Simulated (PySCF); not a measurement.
Species: C3H6F2O2Si.
Bonds: C1–C2 (double), C2–O3, O3–Si4, C2–O5, O5–C6, C6–F7, C6–F8. Hydrogens: H9, H10 on C1; H11, H12, H13 on Si4; H14 on C6.

Torsions of this conformer, `[CH2:1]=[C:2]([O:3][SiH3:4])[O:5][CH:6]([F:7])[F:8]`: C1–C2–O3–Si4 -169°, C1–C2–O5–C6 24°, C2–O5–C6–F7 160°.

The closed-shell ground state was solved at several levels (PySCF, density fitting, gas phase, non-relativistic). One conformer (not necessarily the lowest) at the PBE0-D3(BJ)/def2-SVP geometry, without solvent, vibrations or thermal averaging.

| level | basis functions | HOMO (eV) | LUMO (eV) | gap (eV) | dipole (D) |
| --- | --- | --- | --- | --- | --- |
| B3LYP/pcSseg-1 | 173 | -6.74 | -0.03 | 6.71 | 1.48 |
| PBE0/pcSseg-1 | 173 | -6.97 | 0.16 | 7.13 | 1.50 |

**Question.** What might CAM-B3LYP/def2-SVPD (224 basis functions) give for the same quantities?

**Answer.** HOMO -8.37 eV, LUMO 0.87 eV, gap 9.24 eV, dipole 1.53 D.

**Question.** Over all these levels, which gives the widest orbital gap and which the narrowest?

**Answer.** CAM-B3LYP/def2-SVPD (range-separated hybrid) has the widest, 9.24 eV, and B3LYP/pcSseg-1 (global hybrid, 20 % exact exchange) the narrowest, 6.71 eV. Functional and basis both differ between the two, so the spread mixes both effects.

**Question.** How far do the dipole and the HOMO energy spread over the levels?

**Answer.** The dipole runs from 1.48 to 1.53 D (mean 1.50 D) and the HOMO from -8.37 to -6.74 eV.

Wall times with 14 atoms in the input: B3LYP/pcSseg-1 NMR shielding, 57 s; PBE0/pcSseg-1 NMR shielding, 68 s; TDDFT CAM-B3LYP/def2-SVPD, 4.1 min. They ran on one thread of Intel Xeon at 2.5 GHz. Each time covers all that its run computed. The hosts were shared with other jobs.
